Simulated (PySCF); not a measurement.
# What moves σ(O)?

GIAO PBE0/pcSseg-1 on GFN2-xTB geometries (PySCF 2.14, gas phase, non-relativistic):

| SMILES | IAO charge (e) of O | σ(O) (ppm) |
| --- | --- | --- |
| CC[Si@H]1C(=O)C=C1CN | -0.399 | -409.9 |
| CC[Si@H]1C(=O)C=C1C[SiH3] | -0.405 | -391.3 |
| CC[Si@H]1C(=O)C=C1SC | -0.411 | -354.9 |
| CC[Si@H]1C(=O)C=C1N(C)C | -0.448 | -280.3 |
| CC#CC1=CC(=O)[Si@H]1CC | -0.397 | -442.9 |
| CC[Si@H]1C=CC1=O | -0.388 | -430.0 |
| CC[Si@H]1C(=O)C=C1/C=N/C | -0.391 | -458.2 |
| CC[Si@H]1C(=O)C=C1CC#N | -0.385 | -428.1 |

**Question.** Fit σ(O) as a line in the IAO charge of O. How well does it hold?

**Answer.** σ = -1495.1 − 2718.8 x, with x in e; correlation -0.95, rms deviation 17.6 ppm, largest 27.1 ppm at `CC#CC1=CC(=O)[Si@H]1CC`. A charge says how many electrons sit at the atom, not how easily they circulate, so such a line holds only within like compounds.

**Question.** A further member, `CC[Si@@H]1C(=O)C=C1F`, has x = -0.396. What does the line predict, and what does the calculation give?

**Answer.** The line gives -418.5 ppm; the calculation -390.9 ppm, a difference of 27.6 ppm, outside the usual scatter of the fit.

Time and hardware: 9 timed runs behind this (PBE0/pcSseg-1 NMR shielding; inputs of 15 to 23 atoms) took 23 to 77 s of wall time each (median 71 s), on one thread of Arm Neoverse V1 or Arm Neoverse V2. The hosts were shared with other jobs, which can slow a run.
